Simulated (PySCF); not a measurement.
[Eu(OCH3)2]+ at several levels of theory

Computed with PySCF 2.14.0 (density fitting, no spin-orbit coupling) at the geometry relaxed with PBE0:

```xyz
11
[Eu(OCH3)2]+ (singlet in the valence; each metal's 4f electrons, 6 of them, lie in its core potential, out of spins and levels)
Eu    0.0000    0.0000   -0.9981
O     1.6223    0.0000    0.1493
C     2.5808    0.0000    1.1764
H     3.5953    0.0000    0.7476
H     2.4663    0.8939    1.8096
H     2.4663   -0.8939    1.8096
O    -1.6223    0.0000    0.1493
C    -2.5808    0.0000    1.1764
H    -3.5953    0.0000    0.7476
H    -2.4663   -0.8939    1.8096
H    -2.4663    0.8939    1.8096
```

| level | basis | state | HOMO (eV) | gap (eV) | charge on Eu1 (e) | population of f-type functions on Eu1 (polarisation alone where 4f lies in the core) | dipole about the centre of mass (D) | largest force component (eV/Å) |
| --- | --- | --- | --- | --- | --- | --- | --- | --- |
| PBE0 | Eu lcecp-1-SVP with ECP52, O def2-SVP, C def2-SVP, H def2-SVP | singlet | -11.98 | 5.42 | 1.41 | 0.09 | 3.20 | 0.01 |
| TPSS | the same | singlet | -10.62 | 3.60 | 1.32 | 0.09 | 2.85 | 0.60 |
| revPBE | the same | singlet | -10.50 | 3.31 | 1.26 | 0.09 | 2.71 | 0.67 |

In the lcecp rows the 4f levels are missing from HOMO and gap, and the state counts the valence alone.

Charges are Mulliken's, which hang on the basis. The relaxation used the grid (50, 194), these runs (75, 302) or, all-electron (x2c bases, spin-free X2C Hamiltonian), (99, 590).

What does PBE0 with Eu lcecp-1-TZVP with ECP52, O def2-TZVP, C def2-TZVP, H def2-TZVP give here?

state singlet, HOMO (eV) -11.99, gap (eV) 5.44, charge on Eu1 (e) 1.66, population of f-type functions on Eu1 (polarisation alone where 4f lies in the core) 0.10, dipole about the centre of mass (D) 3.41, largest force component (eV/Å) 0.35. Time: 26 s on 2 threads of Intel(R) Xeon(R) Platinum 8375C CPU @ 2.90GHz (Ice Lake), on a shared host, from free ions and atoms.

In the first row's basis the gap widens with exact exchange: 3.3 to 3.6 eV for revPBE, TPSS (none); 5.4 eV for PBE0 (a fixed share).

A frequency check found unstable modes (2, the lowest at -36 cm⁻¹), so the relaxed geometry is a saddle point, or these are noise. An lcecp potential fixes the number of 4f electrons, so in runs with it no electron can move into or out of that shell.
